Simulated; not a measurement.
Input:

Input:
```yaml
crystal:
  periodic: [false, false, false]
  atoms:
    - {symbol: Ca, position_ang: [-0.21082395, 0.26719848, 0.34195618]}
    - {symbol: F, position_ang: [0.02685121, 1.03586140, -1.54920287]}
    - {symbol: F, position_ang: [0.44164646, -1.62963580, 0.78930026]}
basis:
  gaussian:
    orbitals: 6-31G*
hamiltonian:
  xc: {name: PBE0}
total_charge: -1
magnetization: {spin_polarized: true, initial_magnetization: 1}
```

### Question
Which total energy does the run end on?

### Answer
-877.03773 Eh (PBE0/6-31G*).
